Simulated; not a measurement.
Reactions of `CC(=S)[SiH2]O`.

Program: an electronic-structure code. Geometries: PBE0-D4/def2-TZVP. ΔE: electronic, gas phase. CCSD(T)/CBS is the MP2 limit (def2-TZVPP, def2-QZVPP) plus CCSD(T) − MP2 in def2-TZVPP, frozen cores. This one scheme is used for every species. Double bonds are as drawn, so ΔE can hold a change between cis and trans. DFT in def2-TZVPP. Triplets are unrestricted, without spin–orbit coupling. One conformer a species, not always the lowest.

| reaction | CCSD(T)/CBS(def2) (kJ/mol) |
| --- | --- |
| `CC(=S)[SiH2]O` → `[SiH3]SC1CO1` | 184 |
| `CC(=S)[SiH2]O` + `FC[SiH](F)Cl` → `O[SiH2][SiH](F)Cl` + `CC(=S)CF` | 24 |
| `CC(=S)[SiH2]O` + `C[Si](F)([SiH3])S` → `C[SiH2]C(C)=S` + `O[Si](F)([SiH3])S` | ? |
| `CC(=S)[SiH2]O` + `NC=O` → `CNC=O` + `O[SiH2]C=S` | ? |
| `CC(=S)[SiH2]O` → `[SiH3]O/C=C\S` | 88 |
| `CC(=S)[SiH2]O` + `NB(F)F` → `O[SiH2]B(F)F` + `CC(N)=S` | 135 |
| `CC(=S)[SiH2]O` → `C[SiH](S)C=O` | 34 |
| `CC(=S)[SiH2]O` → `C[Si]1(S)CO1` | -9 |
| `CC(=S)[SiH2]O` + `N=CF` → `O[SiH2]/N=C/F` + `CC=S` | ? |
| `CC(=S)[SiH2]O` → `[CH2]` (triplet) + `O[SiH2]C=S` | 459 |

**Question.** Fill in the missing values. (Estimate.)

**Answer.** Computed: `CC(=S)[SiH2]O` + `C[Si](F)([SiH3])S` → `C[SiH2]C(C)=S` + `O[Si](F)([SiH3])S`: -4.5 kJ/mol; `CC(=S)[SiH2]O` + `NC=O` → `CNC=O` + `O[SiH2]C=S`: +45.4 kJ/mol; `CC(=S)[SiH2]O` + `N=CF` → `O[SiH2]/N=C/F` + `CC=S`: -53.3 kJ/mol.

Largest T1 diagnostic: 0.016, for `CC(N)=S`.

Wall times of runs on species here (3 to 13 atoms): PBE0-D4/def2-TZVPP single point (21 runs), 0.3 to 3.8 s each on 2 to 4 threads; CCSD(T)/def2-QZVPP single point (2 runs), 5.5 s to 5.7 min each on 2 threads. They ran on various AMD EPYC, Arm Neoverse and Intel Xeon processors (where recorded). Some hosts were shared, so the times are rough. The program was a development build.
